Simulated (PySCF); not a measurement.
# From a computed spectrum to the compound

A species of 5 atoms with charge 3 has these harmonic modes (PBE0, small Gaussian bases with core potentials, PySCF 2.14.0):

```tsv
cm⁻¹	km/mol	symmetry
28	1.1	a1
235	7.1	a1
248	11.4	b2
252	0.0	a2
253	0.0	b1
254	11.4	b2
263	0.3	a1
2410	0.0	a1
2410	0.0	b2
```

Question: Which species is it, and in which structure?

Answer: [Nd(CO)2]3+ (singlet in the valence; each metal's 4f electrons, 3 of them, lie in its core potential, out of spins and levels):
```xyz
5

Nd   -0.5101    0.0237    0.0000
C     0.9510   -0.0442    2.2351
O     1.5492   -0.0720    3.1719
C     0.9510   -0.0442   -2.2351
O     1.5492   -0.0720   -3.1719
```
Ideal gas at 298.15 K and 1 bar: S = 369.4 J/(mol K), Cp = 85.8 J/(mol K), H − H(0 K) = 19.9 kJ/mol (rigid rotor, harmonic modes, spin degeneracy alone, that of the 4f electrons in the core included; the modes under 60 cm⁻¹ make these uncertain). An lcecp potential fixes the number of 4f electrons, so in runs with it no electron can move into or out of that shell.
 This is one of several that fit.

The PySCF run behind this (5 atoms in its input) took 34 s of wall time on 2 threads of Arm Neoverse V1. The host was shared with other jobs.
